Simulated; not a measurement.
`N[SiH](Cl)O[SiH3]` + H–F → `F[SiH](Cl)O[SiH3]` + NH₃ at 400 K and 1 bar (ligand exchange at the Si–N bond).

Computed with an electronic-structure code on PBE0-D4/def2-TZVP structures; ΔE is electronic, products minus reactants. CBS: MP2 limit from def2 TZ/QZ plus the TZ coupled-cluster correction, frozen cores. This one scheme is used for every species. One conformer a species, not always the lowest.

| species | CCSD(T)/CBS energy (Eh) | H − E (kJ/mol) | S (J/(mol·K)) |
| --- | --- | --- | --- |
| `N[SiH](Cl)O[SiH3]` | -1171.60384 | 215.3 | 432.5 |
| H–F | -100.39570 | 36.5 | 182.2 |
| `F[SiH](Cl)O[SiH3]` | -1215.52253 | 150.0 | 418.5 |
| NH₃ | -56.50880 | 104.2 | 203.1 |

H − E and S are ideal-gas, rigid-rotor, harmonic terms from PBE0-D4/def2-TZVP, for one conformer and one mirror image of each species. 1 Eh = 2625.50 kJ/mol, R = 8.31446 J/(mol·K).

Problem. By hand: ΔE, ΔH, ΔS and ΔG.

Solution. ΔE = (-1215.52253) + (-56.50880) − (-1171.60384) − (-100.39570) = -0.03179 Eh = -83.5 kJ/mol. Δ(H − E) = 150.0 + 104.2 − 215.3 − 36.5 = 2.4, so ΔH = -81.1 kJ/mol. ΔS = 418.5 + 203.1 − 432.5 − 182.2 = 6.9 J/(mol·K). ΔG = -81.1 − 400 × (6.9)/1000 = -83.9 kJ/mol.

Problem. By hand: the equilibrium constant, and the temperature at which ΔG would vanish if ΔH and ΔS stayed fixed.

Solution. log₁₀ K = −ΔG/(RT ln 10) = 11.0. ΔH and −TΔS have one sign here, so there is no such temperature.

The number of gas molecules stays the same, so ΔS is small and ΔH decides. A doubt of 5 kJ/mol in ΔE shifts log₁₀ K by 0.7 here. Other conformers and mirror images would add mixing entropy, several J/(mol·K) or more a flexible species. Modes under 60 cm⁻¹, often nearly free rotors, make the harmonic entropy too high. These are equilibria of isolated gas molecules and say nothing of rates. Largest T1 diagnostic: 0.011 (customary marks: 0.02 for closed shells, 0.045 for open ones).

ΔS is within the doubt of such terms, so its sign, and with it that verdict, could turn.

Wall-clock times of runs on species here (2 to 11 atoms): PBE0-D4/def2-TZVP relaxation (4 runs), 0.76 to 85 s each on 2 to 4 threads, plus one NVIDIA H100 GPU for one of the runs; PBE0-D4/def2-TZVP vibrational analysis (4 runs), 1.2 s to 1.8 min each on 2 to 4 threads, plus one NVIDIA H100 GPU for one of the runs. They ran on AMD EPYC 7R13 or Arm Neoverse V2 (where recorded). Some hosts and some GPUs were shared, so the times are rough. The program was a development build.
